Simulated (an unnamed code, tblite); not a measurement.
Removing and adding an electron: Ti(C5H4CH2OH)Cl3 (C₆H₇Cl₃OTi). The state is a singlet with charge 0. Geometry: r2SCAN-D4/def2-SVP. The unnamed code, gas phase; energy differences of separate SCF runs; the oxidised species was run as a doublet alone; the reduced species was run as a doublet alone.

```csv
atom,x (Å),y (Å),z (Å)
Ti1,1.312,1.032,-0.118
C2,-0.362,-0.593,-0.009
C3,-0.021,-2.051,-0.151
O4,-0.997,-2.877,0.448
C5,-0.408,0.128,1.219
C6,-0.751,1.472,0.934
C7,-0.956,1.586,-0.471
C8,-0.732,0.314,-1.048
H9,0.144,-2.284,-1.221
H10,0.924,-2.264,0.374
H11,-1.837,-2.707,-0.002
H12,-0.157,-0.280,2.198
H13,-0.798,2.292,1.652
H14,-1.186,2.506,-1.008
H15,-0.753,0.079,-2.112
Cl16,2.234,0.069,-1.894
Cl17,2.619,0.382,1.549
Cl18,1.725,3.197,-0.342
```

The xTB rows come from tblite. HOMO above LUMO, or a gap near zero within one spin, warns that the state may not be the lowest or that an electron is smeared out.

**Question.** Estimate orbital energies and vertical ionisation energies and electron affinities at: GFN1-xTB; GFN2-xTB; PBE-D4/def2-TZVP; B97M-V/def2-TZVP; PBE0-D4/def2-TZVP.

**Answer.** 
| level | −HOMO (eV) | vertical IE (eV) | −LUMO (eV) | vertical EA (eV) | HOMO–LUMO gap (eV) | IE − EA (eV) | remarks |
| --- | --- | --- | --- | --- | --- | --- | --- |
| GFN1-xTB | 12.33 | 14.63 | 10.55 | 8.10 | 1.79 | 6.53 | – |
| GFN2-xTB | 11.21 | 13.49 | 9.25 | 6.76 | 1.97 | 6.73 | – |
| PBE-D4/def2-TZVP | 6.58 | 8.90 | 3.81 | 1.34 | 2.77 | 7.57 | HOMO above zero (-1 doublet), gap within one spin near zero (+1 doublet) |
| B97M-V/def2-TZVP | 6.93 | 9.14 | 3.79 | 1.54 | 3.14 | 7.60 | HOMO above zero (-1 doublet) |
| PBE0-D4/def2-TZVP | 7.79 | 9.37 | 2.96 | 1.86 | 4.84 | 7.51 | – |

   A HOMO above zero means that the electron is unbound at that level or that self-interaction error raises the level; the energy of removing that electron tells which. Raw xTB energy differences between charge states are shifted by several eV; the methods need an empirical correction for them. Sets without diffuse functions give affinities that are too small.

Wall time of the runs with 18 atoms in the input: PBE-D4/def2-TZVP single point in the unnamed code (3 runs), 10 to 56 s each on 4 threads; PBE0-D4/def2-TZVP single point in the unnamed code (3 runs), 22 s to 2.1 min each on 4 threads; B97M-V/def2-TZVP single point in the unnamed code (3 runs), 48 s to 3.9 min each on 4 threads. They ran on Arm Neoverse V2. The times give a sense of scale, and aren't a controlled comparison. The hosts were shared, so the times are rough. The unnamed code was a development build.
